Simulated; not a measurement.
Input (HF/aug-cc-pV(Q+d)Z):
A basis named .json is the Basis Set Exchange file of that set.

Input:
```yaml
crystal:
  periodic: [false, false, false]
  atoms:
    - {symbol: Si, position_ang: [-0.06649161, 0.07389832, -0.35075543]}
    - {symbol: C, position_ang: [1.39093601, -1.05817647, -0.10804809]}
    - {symbol: C, position_ang: [-1.57766350, -0.49942914, 0.57241876]}
    - {symbol: F, position_ang: [0.33538231, 1.53770493, 0.20049067]}
    - {symbol: H, position_ang: [-0.36669301, 0.23569280, -1.79326502]}
    - {symbol: H, position_ang: [1.17227444, -2.05324066, -0.50385585]}
    - {symbol: H, position_ang: [2.27447544, -0.67845801, -0.62450024]}
    - {symbol: H, position_ang: [1.63530891, -1.16334501, 0.95121558]}
    - {symbol: H, position_ang: [-2.40456088, 0.20222630, 0.44803552]}
    - {symbol: H, position_ang: [-1.90543890, -1.47395602, 0.20162224]}
    - {symbol: H, position_ang: [-1.37255940, -0.59720655, 1.64068369]}
basis:
  gaussian:
    orbitals: aug-cc-pV_Q+d_Z.json
hamiltonian:
  xc: hf
```

Output:

```
Functional definition: HF
integrals: 1.31 GiB planned
1754 factors; their error is unknown
mean field: 7.89 GiB planned
mean field evaluation 1: about -12741.1992 eV, gradient 4.2e1 eV
mean field evaluation 2: about -12744.5017 eV, gradient 2.0e1 eV
mean field evaluation 4: about -12745.2315 eV, gradient 1.3e0 eV
mean field evaluation 8: about -12745.2831 eV, gradient 3.2e-1 eV
mean field -12745.28323149 eV, -468.3805196938 hartree, gradient 1.3e-5 eV, S^2 0.000000; 0 other end points of the search recorded, 0 dependent functions left out
reference -12745.28323149 eV, -468.3805196938 hartree; 21, 21 occupied and 630, 630 virtual orbitals, 1754 factors
Total energy: -12745.28323149 eV, -468.3805196938 hartree
```
